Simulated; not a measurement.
Results of a calculation; reference values are marked as such.
Correlation energies from several functionals, in hartree. Species: Mt4+ [Rn] 5f14 6d5; Ag [Kr] 4d10 5s1; As [Ar] 3d10 4s2 4p3; Rn [Rn]. Level of theory: non-relativistic Kohn-Sham, r2SCAN, spin-polarised, spherical densities, point nucleus; meta-GGA in the generalised Kohn-Sham scheme (a radial shooting solver on a logarithmic mesh with Libxc functionals). Every spin shell is full or empty, so the densities are truly spherical. Functionals are evaluated on that one density, not self-consistently.

functional     Mt4+       Ag       As       Rn
PW92        -11.601  -4.4423  -2.9280  -8.9915
VWN5        -11.647  -4.4620  -2.9421  -9.0270
PZ          -11.612  -4.4397  -2.9223  -9.0019
Wigner      -5.6427  -2.4911  -1.6711  -4.6461
Chachiyo    -11.485  -4.3820  -2.8829  -8.8947
PBE         -7.0181  -2.4750  -1.5601  -5.3257
PBEsol      -7.7956  -2.8018  -1.7862  -5.9537
LYP         -5.9021  -2.3648  -1.5569  -4.6678
P86         -7.8370  -2.8035  -1.7743  -5.9846
PW91        -7.5052  -2.6728  -1.6936  -5.7083
AM05        -11.014  -4.1342  -2.7032  -8.4812
revTPSS     -7.0543  -2.5068  -1.5879  -5.3689
SCAN        -7.0509  -2.4746  -1.5687  -5.3419
r2SCAN      -7.0492  -2.4881  -1.5794  -5.3618

Run times: 4 timed runs behind this took 0.19 to 0.34 s of wall time each, on one thread (processor not recorded).
